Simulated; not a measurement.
CHAlN, SMILES `[C-]#[N+][AlH-]` (charge -1, multiplicity 3).

Cartesian coordinates (Å):
SMILES: [C-]#[N+][AlH-]
```xyz
4

C      2.0117    -0.2012     0.4686
N      0.8775     0.0766     0.3661
Al    -0.9139     0.6229     0.1615
H     -1.9752    -0.4984     0.6169
```
Charge -1, spin multiplicity 3.

**Question.** Give the CASSCF energy and the corrected energy for frozen-core SC-NEVPT2@CASSCF(2e,2o)/aug-cc-pVTZ // B3LYP-D3(BJ)/def2-TZVPD.

**Answer.** 
```json
{
  "CASSCF energy": "-334.8549 Ha",
  "corrected_energy": "-335.2501 Ha"
}
```
